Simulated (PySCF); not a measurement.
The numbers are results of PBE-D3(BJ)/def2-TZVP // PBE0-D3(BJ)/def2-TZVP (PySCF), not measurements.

```python
import json, numpy as np
from pyscf import gto, dft
from fastk import lowrank_exchange
atoms = """
C      2.275256     0.719010     0.561295
C      1.425805     0.099820    -0.022398
C      0.455517    -0.663412    -0.720140
C     -0.792783    -0.294988    -0.869588
C     -2.029847     0.054937    -1.026092
H      3.020298     1.274083     1.079838
H      0.777784    -1.608785    -1.152696
H     -2.342613     0.646750    -1.880941
H     -2.789433    -0.227424    -0.303510
"""
def scf(charge, spin, dm0=None):
    mol = gto.M(atom=atoms, basis='def2-tzvp', ecp={}, charge=charge, spin=spin, verbose=4, max_memory=5040)
    mf = dft.KS(mol, xc='pbe').density_fit(auxbasis="def2-universal-jkfit")
    mf.disp = 'd3bj'
    mf.grids.level = 3
    mf.conv_tol = 1e-8
    mf.max_cycle = 60
    mf.kernel(dm0)
    if not mf.converged:
        mf = mf.newton().run(mf.mo_coeff, mf.mo_occ).undo_soscf()
    return mf
mf = scf(0, 0)
lowrank_exchange(mf)  # same exchange matrices as the stock routine, built faster for response steps
e, occ = np.ravel(mf.mo_energy), np.ravel(mf.mo_occ)
ev = 27.211386245988
occupied, empty = np.sort(e[occ > 0]) * ev, np.sort(e[occ == 0]) * ev
print("highest occupied levels (eV):", np.round(occupied[-6:], 3))
print("lowest empty levels (eV):", np.round(empty[:6], 3))
res = dict(converged=bool(mf.converged), energy=mf.e_tot, dispersion=float(mf.get_dispersion()) if mf.do_disp() else 0.0, nlc=bool(mf.do_nlc()), nao=mf.mol.nao, cycles=mf.cycles,
           occupied=occupied[-8:].tolist(), empty=empty[:8].tolist(), dipole=mf.dip_moment().tolist(), s2=float(mf.spin_square()[0]),
           mulliken=mf.mulliken_pop(verbose=3)[1].tolist(), meta_lowdin=mf.mulliken_meta(verbose=3)[1].tolist())
mf.grids = dft.gen_grid.Grids(mf.mol).set(level=1).build()  # coarser grid for the response steps
for singlet, n in ((True, 6), (False, 3)):
    td = mf.TDA(); td.singlet = singlet; td.nstates = n; td.conv_tol = 1e-4; td.kernel(); td.analyze(verbose=3)
    res["singlets" if singlet else "triplets"] = dict(e=(td.e * ev).tolist(), converged=np.ravel(td.converged).tolist(), f=td.oscillator_strength().tolist() if singlet else None)
dm = mf.make_rdm1()
res["vertical"] = []
for charge, spin in [(1, 1)]:
    ion = scf(charge, spin, np.array([dm / 2, dm / 2]) if dm.ndim == 2 else dm.sum(0))
    res["vertical"].append(dict(charge=charge, spin=spin, energy=ion.e_tot, converged=bool(ion.converged), s2=float(ion.spin_square()[0]), homo=float(np.ravel(ion.mo_energy)[np.ravel(ion.mo_occ) > 0].max() * ev)))
json.dump(res, open("result.json", "w"))
```

Output (fastk is a local helper that only speeds up exchange builds; the second block of atomic charges is the meta-Löwdin one):

```
nuclear repulsion = 124.602709076455
number of shells = 71
number of NR pGTOs = 262
number of NR cGTOs = 179
basis = def2-tzvp
ecp = {}

******** <class 'pyscf.df.df_jk.DFRKS'> ********
method = DFRKS
initial guess = minao
damping factor = 0
level_shift factor = 0
DIIS = <class 'pyscf.scf.diis.CDIIS'>
diis_start_cycle = 1
diis_space = 8
diis_damp = 0
SCF conv_tol = 1e-08
SCF conv_tol_grad = None
SCF max_cycles = 60
direct_scf = False
XC library pyscf.dft.libxc version 7.1.2
    S. Lehtola, C. Steigemann, M. J. T. Oliveira, and M. A. L. Marques,  SoftwareX 7, 1–5 (2018)
XC functionals = pbe
    J. P. Perdew, K. Burke, and M. Ernzerhof,  Phys. Rev. Lett. 77, 3865 (1996)
    J. P. Perdew, K. Burke, and M. Ernzerhof,  Phys. Rev. Lett. 78, 1396 (1997)
    J. P. Perdew, K. Burke, and M. Ernzerhof,  Phys. Rev. Lett. 77, 3865 (1996)
    J. P. Perdew, K. Burke, and M. Ernzerhof,  Phys. Rev. Lett. 78, 1396 (1997)
radial grids:
    Treutler-Ahlrichs [JCP 102, 346 (1995); DOI:10.1063/1.469408] (M4) radial grids

becke partition: Becke, JCP 88, 2547 (1988); DOI:10.1063/1.454033
grids dens level: 3
symmetrized grids: False
small_rho_cutoff = 0
Initial guess from minao.
tot grids = 109824
Calc dispersion correction with DFTD3.
Parameters: xc=pbe, version=d3bj, atm=False
init E= -193.132894007307
  HOMO = -0.291225471124822  LUMO = -0.11932281977467  gap/eV = 4.67771
cycle= 1 E= -192.550136120641  delta_E= 0.583  |g|= 0.521  |ddm|= 2.85
  HOMO = -0.14239785224289  LUMO = -0.0054160734694823  gap/eV = 3.72746
cycle= 2 E= -192.51000353143  delta_E= 0.0401  |g|= 0.63  |ddm|= 1.37
  HOMO = -0.22042835885701  LUMO = -0.0595488258905057  gap/eV = 4.37776
cycle= 3 E= -192.617558757379  delta_E= -0.108  |g|= 0.131  |ddm|= 0.976
  HOMO = -0.223506567785808  LUMO = -0.0667052564899602  gap/eV = 4.26678
cycle= 4 E= -192.620049595404  delta_E= -0.00249  |g|= 0.0936  |ddm|= 0.161
  HOMO = -0.219931463861307  LUMO = -0.061987015245381  gap/eV = 4.29789
cycle= 5 E= -192.622242404906  delta_E= -0.00219  |g|= 0.0327  |ddm|= 0.0791
  HOMO = -0.21972665907964  LUMO = -0.0615269451387788  gap/eV = 4.30483
cycle= 6 E= -192.622477596389  delta_E= -0.000235  |g|= 0.0106  |ddm|= 0.0259
  HOMO = -0.219808221594864  LUMO = -0.061561760158957  gap/eV = 4.30611
cycle= 7 E= -192.622504364853  delta_E= -2.68e-05  |g|= 0.0028  |ddm|= 0.01
  HOMO = -0.219847031011327  LUMO = -0.0616535004503299  gap/eV = 4.30467
cycle= 8 E= -192.622506270596  delta_E= -1.91e-06  |g|= 0.000465  |ddm|= 0.00233
  HOMO = -0.219819468269392  LUMO = -0.0616381452136962  gap/eV = 4.30433
cycle= 9 E= -192.622506292424  delta_E= -2.18e-08  |g|= 0.000383  |ddm|= 0.000948
  HOMO = -0.21983743936282  LUMO = -0.0616458887291873  gap/eV = 4.30461
cycle= 10 E= -192.62250633472  delta_E= -4.23e-08  |g|= 7.66e-05  |ddm|= 0.000338
  HOMO = -0.219833379020837  LUMO = -0.0616431751738362  gap/eV = 4.30457
cycle= 11 E= -192.622506336469  delta_E= -1.75e-09  |g|= 1.25e-05  |ddm|= 0.000135
  HOMO = -0.219835083322682  LUMO = -0.0616440106485906  gap/eV = 4.30460
Extra cycle  E= -192.622506336305  delta_E= 1.64e-10  |g|= 2.53e-05  |ddm|= 5.72e-05
converged SCF energy = -192.622506336305
highest occupied levels (eV): [-11.607 -11.209  -8.311  -6.994  -6.836  -5.982]
lowest empty levels (eV): [-1.677 -1.088  0.192  1.112  1.587  1.648]
Calc dispersion correction with DFTD3.
Parameters: xc=pbe, version=d3bj, atm=False
Dipole moment(X, Y, Z, Debye): -0.67623, -0.12553, -0.26115
 ** Mulliken atomic charges  **
charge of    0C =     -0.12174
charge of    1C =      0.00037
charge of    2C =     -0.26603
charge of    3C =      0.06604
charge of    4C =     -0.26713
charge of    5H =      0.16168
charge of    6H =      0.13857
charge of    7H =      0.14413
charge of    8H =      0.14412
 ** Mulliken atomic charges  **
charge of    0C =     -0.21071
charge of    1C =     -0.01579
charge of    2C =     -0.17442
charge of    3C =      0.06239
charge of    4C =     -0.29937
charge of    5H =      0.17379
charge of    6H =      0.15934
charge of    7H =      0.15238
charge of    8H =      0.15238
tot grids = 35792

******** <class 'pyscf.tdscf.rks.TDA'> for <class 'pyscf.df.df_jk.DFRKS'> ********
nstates = 6 singlet
deg_eia_thresh = 1.000e-03
wfnsym = None
conv_tol = 0.0001
eigh lindep = 1e-12
eigh level_shift = 0
eigh max_cycle = 100

Excitation energies (eV)
[4.95466892 5.20936389 5.43101153 5.61384717 6.05462235 6.23657469]

** Singlet excitation energies and oscillator strengths **
Excited State   1:      4.95467 eV    250.24 nm  f=0.0001
Excited State   2:      5.20936 eV    238.00 nm  f=0.0000
Excited State   3:      5.43101 eV    228.29 nm  f=0.0000
Excited State   4:      5.61385 eV    220.85 nm  f=0.1874
Excited State   5:      6.05462 eV    204.78 nm  f=0.2320
Excited State   6:      6.23657 eV    198.80 nm  f=0.0000

******** <class 'pyscf.tdscf.rks.TDA'> for <class 'pyscf.df.df_jk.DFRKS'> ********
nstates = 3 triplet
deg_eia_thresh = 1.000e-03
wfnsym = None
conv_tol = 0.0001
eigh lindep = 1e-12
eigh level_shift = 0
eigh max_cycle = 100

Excitation energies (eV)
[3.60169117 4.65047987 4.86816759]

** Triplet excitation energies and oscillator strengths **
Excited State   1:      3.60169 eV    344.24 nm  f=0.0000
Excited State   2:      4.65048 eV    266.61 nm  f=0.0000
Excited State   3:      4.86817 eV    254.68 nm  f=0.0000

nuclear repulsion = 124.602709076455
number of shells = 71
number of NR pGTOs = 262
number of NR cGTOs = 179
basis = def2-tzvp
ecp = {}

******** <class 'pyscf.df.df_jk.DFUKS'> ********
method = DFUKS
initial guess = minao
damping factor = 0
level_shift factor = 0
DIIS = <class 'pyscf.scf.diis.CDIIS'>
diis_start_cycle = 1
diis_space = 8
diis_damp = 0
SCF conv_tol = 1e-08
SCF conv_tol_grad = None
SCF max_cycles = 60
direct_scf = False
number electrons alpha = 17  beta = 16
XC library pyscf.dft.libxc version 7.1.2
    S. Lehtola, C. Steigemann, M. J. T. Oliveira, and M. A. L. Marques,  SoftwareX 7, 1–5 (2018)
XC functionals = pbe
    J. P. Perdew, K. Burke, and M. Ernzerhof,  Phys. Rev. Lett. 77, 3865 (1996)
    J. P. Perdew, K. Burke, and M. Ernzerhof,  Phys. Rev. Lett. 78, 1396 (1997)
    J. P. Perdew, K. Burke, and M. Ernzerhof,  Phys. Rev. Lett. 77, 3865 (1996)
    J. P. Perdew, K. Burke, and M. Ernzerhof,  Phys. Rev. Lett. 78, 1396 (1997)
radial grids:
    Treutler-Ahlrichs [JCP 102, 346 (1995); DOI:10.1063/1.469408] (M4) radial grids

becke partition: Becke, JCP 88, 2547 (1988); DOI:10.1063/1.454033
grids dens level: 3
symmetrized grids: False
small_rho_cutoff = 0
tot grids = 109824
Calc dispersion correction with DFTD3.
Parameters: xc=pbe, version=d3bj, atm=False
init E= -192.622506336305
  alpha nocc = 17  HOMO = -0.219831911080799  LUMO = -0.0616432862643709
  beta  nocc = 16  HOMO = -0.251221077173475  LUMO = -0.219831911080803

WARN: HOMO -0.219831911080799 >= LUMO -0.219831911080803

cycle= 1 E= -192.258391263866  delta_E= 0.364  |g|= 0.213  |ddm|= 0.428
  alpha nocc = 17  HOMO = -0.508048545528933  LUMO = -0.334109404865895

WARN: beta  nocc = 16  HOMO -0.504722342458324 >= LUMO -0.504710251047936

WARN: HOMO -0.504722342458324 >= LUMO -0.504710251047936

cycle= 2 E= -192.178646287789  delta_E= 0.0797  |g|= 0.418  |ddm|= 0.629
  alpha nocc = 17  HOMO = -0.484944140410304  LUMO = -0.289760496042415
  beta  nocc = 16  HOMO = -0.493147874616545  LUMO = -0.454226728166191
  HOMO = -0.48494414041  LUMO = -0.454226728166  gap/eV = 0.83586
cycle= 3 E= -192.282822641577  delta_E= -0.104  |g|= 0.136  |ddm|= 0.366
  alpha nocc = 17  HOMO = -0.475703417414437  LUMO = -0.280189604426781
  beta  nocc = 16  HOMO = -0.473430899885958  LUMO = -0.444076745530126
  HOMO = -0.473430899886  LUMO = -0.44407674553  gap/eV = 0.79877
cycle= 4 E= -192.292389176129  delta_E= -0.00957  |g|= 0.0262  |ddm|= 0.0974
  alpha nocc = 17  HOMO = -0.46874186753882  LUMO = -0.27519114404916
  beta  nocc = 16  HOMO = -0.466570041942979  LUMO = -0.440579895998823
  HOMO = -0.466570041943  LUMO = -0.440579895999  gap/eV = 0.70723
cycle= 5 E= -192.29119808172  delta_E= 0.00119  |g|= 0.0496  |ddm|= 0.0528
  alpha nocc = 17  HOMO = -0.472059264513053  LUMO = -0.275807685395549
  beta  nocc = 16  HOMO = -0.470041070698376  LUMO = -0.439983571048398
  HOMO = -0.470041070698  LUMO = -0.439983571048  gap/eV = 0.81791
cycle= 6 E= -192.292840115128  delta_E= -0.00164  |g|= 0.0032  |ddm|= 0.0331
  alpha nocc = 17  HOMO = -0.472477866051491  LUMO = -0.275694124627393
  beta  nocc = 16  HOMO = -0.470550845161646  LUMO = -0.439641168336077
  HOMO = -0.470550845162  LUMO = -0.439641168336  gap/eV = 0.84110
cycle= 7 E= -192.292842395382  delta_E= -2.28e-06  |g|= 0.00393  |ddm|= 0.00777
  alpha nocc = 17  HOMO = -0.472310854479931  LUMO = -0.275634938924714
  beta  nocc = 16  HOMO = -0.470399759375657  LUMO = -0.439662346192865
  HOMO = -0.470399759376  LUMO = -0.439662346193  gap/eV = 0.83641
cycle= 8 E= -192.292850811738  delta_E= -8.42e-06  |g|= 0.00153  |ddm|= 0.00339
  alpha nocc = 17  HOMO = -0.472334841259178  LUMO = -0.275642689008489
  beta  nocc = 16  HOMO = -0.470430102093101  LUMO = -0.439669642068331
  HOMO = -0.470430102093  LUMO = -0.439669642068  gap/eV = 0.83703
cycle= 9 E= -192.292852648212  delta_E= -1.84e-06  |g|= 0.00032  |ddm|= 0.00199
  alpha nocc = 17  HOMO = -0.472352427300735  LUMO = -0.27561196621993
  beta  nocc = 16  HOMO = -0.470453637613644  LUMO = -0.439644990331232
  HOMO = -0.470453637614  LUMO = -0.439644990331  gap/eV = 0.83835
cycle= 10 E= -192.292852784944  delta_E= -1.37e-07  |g|= 0.000214  |ddm|= 0.000816
  alpha nocc = 17  HOMO = -0.472322986610619  LUMO = -0.275598197687959
  beta  nocc = 16  HOMO = -0.470424926756406  LUMO = -0.439636636990052
  HOMO = -0.470424926756  LUMO = -0.43963663699  gap/eV = 0.83779
cycle= 11 E= -192.292852810409  delta_E= -2.55e-08  |g|= 0.000104  |ddm|= 0.000246
  alpha nocc = 17  HOMO = -0.472341115959891  LUMO = -0.275605393096505
  beta  nocc = 16  HOMO = -0.470443904466868  LUMO = -0.439639994138311
  HOMO = -0.470443904467  LUMO = -0.439639994138  gap/eV = 0.83822
cycle= 12 E= -192.29285281753  delta_E= -7.12e-09  |g|= 4.05e-05  |ddm|= 0.000149
  alpha nocc = 17  HOMO = -0.472326935254869  LUMO = -0.275606408672264
  beta  nocc = 16  HOMO = -0.470429459996274  LUMO = -0.439646522871907
  HOMO = -0.470429459996  LUMO = -0.439646522872  gap/eV = 0.83765
Extra cycle  E= -192.292852813066  delta_E= 4.46e-09  |g|= 9.2e-05  |ddm|= 0.000116
converged SCF energy = -192.292852813066  <S^2> = 0.75459046  2S+1 = 2.0045852
```

Cost: roughly 90 core-seconds.
